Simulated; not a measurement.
Two members of one family (Series Cp*HfX3), computed with an electronic-structure code in the gas phase; def2 core potentials for Hf, no spin–orbit coupling. Binding counts from free atoms in the multiplicity of their measured ground term, without zero-point energy. The structures are stationary points that may keep the symmetry of their start.

First: HfCp*Cl3 (singlet, charge 0, PBE-D4/def2-SVP geometry).

Cartesian coordinates in Å:
```
Hf 1.8135 -0.2221 0.3590
C -1.0053 -0.2291 2.5551
C -0.5670 -0.0900 1.1273
C -0.2701 1.1448 0.4533
C -0.2460 2.5076 1.0836
C -0.0456 0.8524 -0.9369
C 0.1685 1.8608 -2.0262
C -0.1842 -0.5667 -1.1177
C -0.1094 -1.2995 -2.4256
C -0.5026 -1.1493 0.1585
C -0.7907 -2.5986 0.4178
H -2.1098 -0.1302 2.6260
H -0.5562 0.5468 3.2037
H -0.7288 -1.2131 2.9808
H 0.4408 3.1929 0.5496
H 0.0775 2.4643 2.1425
H -1.2570 2.9693 1.0679
H 0.7498 1.4426 -2.8705
H -0.8095 2.2000 -2.4309
H 0.7121 2.7535 -1.6622
H 0.5621 -0.7922 -3.1459
H -1.1153 -1.3547 -2.8966
H 0.2603 -2.3343 -2.2976
H -0.2036 -3.2597 -0.2490
H -1.8669 -2.8210 0.2489
H -0.5577 -2.8839 1.4625
Cl 3.1504 1.5531 -0.4933
Cl 2.6830 -2.2360 -0.5684
Cl 2.3077 -0.3076 2.6842
```

| level | HOMO (eV) | LUMO (eV) | gap (eV) | binding per atom (eV) |
| --- | --- | --- | --- | --- |
| PBE-D4/def2-SVP | -6.01 | -2.15 | 3.85 | 4.72 |
| PBE0-D4/def2-SVP | -7.11 | -1.40 | 5.71 | 4.66 |

Metal–donor distances: 5 × C 2.49 to 2.51 Å, 3 × Cl 2.38 Å.

Second: HfCp*H3 (singlet, charge 0, PBE-D4/def2-SVP geometry).

```xyz
29

Hf    1.049    1.520    0.224
C    -2.377    0.946    1.023
C    -1.131    0.339    0.445
C    -0.774    0.295   -0.946
C    -1.513    0.984   -2.054
C     0.412   -0.500   -1.084
C     1.085   -0.897   -2.367
C     0.793   -0.953    0.230
C     1.951   -1.860    0.526
C    -0.158   -0.436    1.169
C    -0.160   -0.653    2.654
H    -3.200    0.198    1.044
H    -2.727    1.812    0.430
H    -2.223    1.299    2.060
H    -0.864    1.156   -2.936
H    -1.913    1.967   -1.733
H    -2.381    0.377   -2.393
H     2.184   -0.961   -2.257
H     0.729   -1.896   -2.700
H     0.877   -0.176   -3.180
H     2.850   -1.597   -0.070
H     1.697   -2.915    0.281
H     2.242   -1.821    1.593
H     0.828   -0.987    3.021
H    -0.908   -1.427    2.940
H    -0.429    0.272    3.206
H     1.782    1.940   -1.454
H     2.376    1.099    1.486
H    -0.094    2.876    0.841
```

Question: What does the change do? Estimate second minus first.

Answer: 
| level | Δ HOMO (eV) | Δ LUMO (eV) | Δ gap (eV) | Δ binding per atom (eV) |
| --- | --- | --- | --- | --- |
| PBE-D4/def2-SVP | 0.33 | 0.16 | -0.17 | -0.24 |
| PBE0-D4/def2-SVP | 0.37 | 0.22 | -0.15 | -0.23 |

Metal–donor distances: 5 × C 2.49 Å, 3 × H 1.88 Å.

Run times: 12 timed runs behind this (inputs of 29 atoms) needed 1.9 s to 2.2 min of wall time each (median 42 s), on 2 to 4 threads of AMD EPYC 7R13 or Arm Neoverse V1, plus one NVIDIA H100 GPU for 4 of the runs. Among them: PBE-D4/def2-SVP single point (4 runs), 1.9 s to 2.2 min each on 2 to 4 threads, plus one NVIDIA H100 GPU for one of the runs; PBE-D4/def2-SVP relaxation (2 runs), 20 s to 2 min each on 2 to 4 threads, plus one NVIDIA H100 GPU for one of the runs; PBE0-D4/def2-SVP single point (5 runs), 2.2 s to 2.1 min each on 2 to 4 threads, plus one NVIDIA H100 GPU for one of the runs. Launch command of the longest: `dft run in.yaml --threads 4 --pin off --events-out ev --progress --plain --max-ram 6963MiB`. This isn't a like-for-like benchmark. The hosts and some GPUs were shared with other jobs. The program was a development build.
